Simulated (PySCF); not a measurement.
Members of one series of related molecules.

All values: PBE0/pcSseg-1 (PySCF) at GFN2-xTB geometries, gas phase, one conformer each.

Question: Rank by HOMO energy, lowest first.
A. `[SiH3]COC1(O[SiH3])C[SiH2]C1`
B. `O=CC1(OC[SiH3])C[SiH2]C1`
C. `C=NC1(OC[SiH3])C[SiH2]C1`
D. `[SiH3]COC1C[SiH2]C1`
E. `FC(F)C1(OC[SiH3])C[SiH2]C1`

Answer: A (-7.85 eV), E (-7.56 eV), D (-7.29 eV), B (-7.14 eV), C (-6.93 eV).

All values together:

```tsv
SMILES	change	formula	μ (D)	HOMO (eV)	LUMO (eV)	lowest IAO charge (e)	highest IAO charge (e)	lowest Hirshfeld charge (e)	highest Hirshfeld charge (e)
[SiH3]COC1C[SiH2]C1	parent	C4H12OSi2	1.23	-7.29	0.42	-0.572 (C)	+0.735 (Si)	-0.177 (C)	+0.349 (Si)
FC(F)C1(OC[SiH3])C[SiH2]C1	H on C replaced by CHF2	C5H12F2OSi2	0.70	-7.56	0.27	-0.572 (C)	+0.748 (Si)	-0.182 (C)	+0.345 (Si)
[SiH3]COC1(O[SiH3])C[SiH2]C1	H on C replaced by OSiH3	C4H14O2Si3	0.54	-7.85	0.43	-0.641 (O)	+0.858 (Si)	-0.216 (O)	+0.371 (Si)
O=CC1(OC[SiH3])C[SiH2]C1	H on C replaced by CHO	C5H12O2Si2	1.55	-7.14	-0.98	-0.561 (C)	+0.752 (Si)	-0.201 (O)	+0.349 (Si)
C=NC1(OC[SiH3])C[SiH2]C1	H on C replaced by N=CH2	C5H13NOSi2	3.41	-6.93	-1.09	-0.572 (C)	+0.733 (Si)	-0.177 (C)	+0.348 (Si)
FCC1(OC[SiH3])C[SiH2]C1	H on C replaced by CH2F	C5H13FOSi2	1.18	-7.31	0.26	-0.570 (C)	+0.735 (Si)	-0.179 (C)	+0.350 (Si)
```

Conformers: `[SiH3:1][CH2:2][O:3][CH:4]1[CH2:5][SiH2:6][CH2:7]1` with Si1–C2–O3–C4 176°, C2–O3–C4–C5 -175°, O3–C4–C5–Si6 -135°, C4–C5–Si6–C7 10°, C5–Si6–C7–C4 -10°, O3–C4–C7–Si6 132°; `[F:1][CH:2]([F:3])[C:4]1([O:5][CH2:6][SiH3:7])[CH2:8][SiH2:9][CH2:10]1` with F1–C2–C4–O5 166°, C2–C4–O5–C6 64°, C4–O5–C6–Si7 158°, C2–C4–C8–Si9 101°, C4–C8–Si9–C10 11°, C8–Si9–C10–C4 -11°, C2–C4–C10–Si9 -102°; `[SiH3:1][CH2:2][O:3][C:4]1([O:5][SiH3:6])[CH2:7][SiH2:8][CH2:9]1` with Si1–C2–O3–C4 163°, C2–O3–C4–O5 -61°, O3–C4–O5–Si6 -54°, O3–C4–C7–Si8 -103°, C4–C7–Si8–C9 -12°, C7–Si8–C9–C4 12°, O3–C4–C9–Si8 97°; `[O:1]=[CH:2][C:3]1([O:4][CH2:5][SiH3:6])[CH2:7][SiH2:8][CH2:9]1` with O1–C2–C3–O4 -165°, C2–C3–O4–C5 69°, C3–O4–C5–Si6 -175°, C2–C3–C7–Si8 90°, C3–C7–Si8–C9 16°, C7–Si8–C9–C3 -16°, C2–C3–C9–Si8 -95°; `[CH2:1]=[N:2][C:3]1([O:4][CH2:5][SiH3:6])[CH2:7][SiH2:8][CH2:9]1` with C1–N2–C3–O4 164°, N2–C3–O4–C5 52°, C3–O4–C5–Si6 -51°; `[F:1][CH2:2][C:3]1([O:4][CH2:5][SiH3:6])[CH2:7][SiH2:8][CH2:9]1` with F1–C2–C3–O4 78°, C2–C3–O4–C5 -61°, C3–O4–C5–Si6 -161°, C2–C3–C7–Si8 104°, C3–C7–Si8–C9 10°, C7–Si8–C9–C3 -10°, C2–C3–C9–Si8 -103°.

Give the shifts from the parent, `[SiH3]COC1C[SiH2]C1`.

| SMILES | change in μ (D) | change in HOMO (eV) | change in LUMO (eV) |
| --- | --- | --- | --- |
| FC(F)C1(OC[SiH3])C[SiH2]C1 | -0.53 | -0.27 | -0.15 |
| [SiH3]COC1(O[SiH3])C[SiH2]C1 | -0.69 | -0.56 | +0.01 |
| O=CC1(OC[SiH3])C[SiH2]C1 | +0.32 | +0.15 | -1.40 |
| C=NC1(OC[SiH3])C[SiH2]C1 | +2.18 | +0.36 | -1.51 |
| FCC1(OC[SiH3])C[SiH2]C1 | -0.05 | -0.02 | -0.16 |

Time and hardware: 6 timed runs behind this (PBE0/pcSseg-1 NMR shielding; inputs of 19 to 23 atoms) took 43 s to 2.2 min of wall time each (median 1.9 min), on one thread of Arm Neoverse N1 or Arm Neoverse V1. The hosts were shared with other jobs.
